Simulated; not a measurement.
Reactions of C₂H₅ClSn, SMILES `C=[CH][SnH2][Cl]`.

Calculated with an electronic-structure code (gas phase, PBE0-D4/def2-TZVP geometries, no zero-point term in ΔE). CCSD(T)/CBS is the MP2 limit (def2-TZVPP, def2-QZVPP) plus CCSD(T) − MP2 in def2-TZVPP, frozen cores. This one scheme is used for every species, atoms too. No spin–orbit coupling; open shells (•) take unrestricted orbitals. Spin–orbit coupling would lower the free atoms: a little for C, Cl; strongly for Sn. Elements past krypton have def2 core potentials. Bonds to Sn are less sure, by a few kJ/mol each and by 10 to 20 or more in all where they break to atoms, as the def2 sets lack core-valence functions. One conformer a species, not always the lowest.

Order these by ΔE at CCSD(T)/CBS, lowest first. (An estimate is asked.)
A. `C=[CH][SnH2][Cl]` → H• + `C=[CH][SnH][Cl]`•
B. `C=[CH][SnH2][Cl]` + `FCS` → `FC[S][SnH2][Cl]` + ethylene
C. `C=[CH][SnH2][Cl]` + CH₄ → `C=[CH][SnH2][CH3]` + HCl
D. `C=[CH][SnH2][Cl]` + NH₃ → `[NH2][SnH2][Cl]` + ethylene
E. `C=[CH][SnH2][Cl]` + silanol → `O[SiH2][SnH2][Cl]` + ethylene
F. `C=[CH][SnH2][Cl]` → 2 C• + Cl• + 5 H• + Sn•
G. `C=[CH][SnH2][Cl]` + `N[SiH2][AlH2]` → `C=CN[SiH2][AlH2]` + `[Cl][SnH3]`
H. `C=[CH][SnH2][Cl]` + H–F → `C=[CH][SnH2][F]` + HCl

B (-18.1 kcal/mol), E (-9.5 kcal/mol), G (-5.9 kcal/mol), D (-3.6 kcal/mol), H (+9.5 kcal/mol), C (+28.0 kcal/mol), A (+79.2 kcal/mol), F (+726.0 kcal/mol).

Largest T1 diagnostic: 0.019, for `C=[CH][SnH][Cl]`•.

Wall times of runs on species here (2 to 13 atoms): PBE0-D4/def2-TZVPP single point (17 runs), 0.15 to 7 s each; MP2/def2-QZVPP single point (11 runs), 4.3 to 37 s each; PBE0-D4/def2-TZVP relaxation (17 runs), 0.65 to 91 s each; PBE0-D4/def2-TZVP vibrational analysis (13 runs), 1.2 s to 1.9 min each. They ran on 2 to 4 threads of various AMD EPYC, Arm Neoverse and Intel Xeon processors (where recorded). Some hosts were shared with other jobs. The program was a development build.
